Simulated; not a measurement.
Species: the radium ion Ra2+. Configuration: [Rn]. Calculated with a radial shooting solver on a logarithmic mesh with Libxc functionals: scalar-relativistic Kohn-Sham, BLYP, spin-unpolarised, spherical densities, finite nucleus; Fermi nuclear charge, rms radius 5.7211 fm.

Radial electron density D(r) = 4 pi r^2 rho(r):

r (bohr)   D(r) (e/bohr)
0.0009139          15.50
0.001072           19.27
0.001259           23.84
0.001477           29.32
0.001733           35.81
0.002018           42.97
0.002368           51.59
0.002779           61.26
0.003261           71.82
0.003827           82.97
0.004455           93.65
0.005228           104.3
0.006135           113.7
0.007199           120.7
0.008381           124.6
0.009835           125.3
0.01154            122.6
0.01354            117.7
0.01589            112.8
0.0185             110.6
0.02171            113.7
0.02548            123.8
0.0299             139.7
0.03509            156.8
0.04085            168.3
0.04794            169.7
0.05626            159.4
0.06602            143.9
0.07748            134.6
0.09019            138.7
0.1058             153.1
0.1242             162.5
0.1458             152.8
0.1711             125.9
0.1991             102.4
0.2337             96.89
0.2742             107.9
0.3218             113.9
0.3777             99.75
0.4396             73.62
0.5159             49.54
0.6055             37.85
0.7105             33.90
0.8338             29.45
0.9707             22.66
1.139              15.50
1.337              10.75
1.569              8.208
1.826              6.495
2.143              4.613
2.515              2.755
2.951              1.333
3.463             0.5090
4.032             0.1593
4.731            0.03444
5.552           0.005114
6.516          0.0004973

D(r) has 4 maxima, at r = 0.00937, 0.0450, 0.125, 0.314 bohr, and minima at 0.0185, 0.0800, 0.225 bohr, inside which lie 1.85, 10.93, 30.15 electrons.

The calculation behind this took 0.17 s of wall time on one thread (processor not recorded).
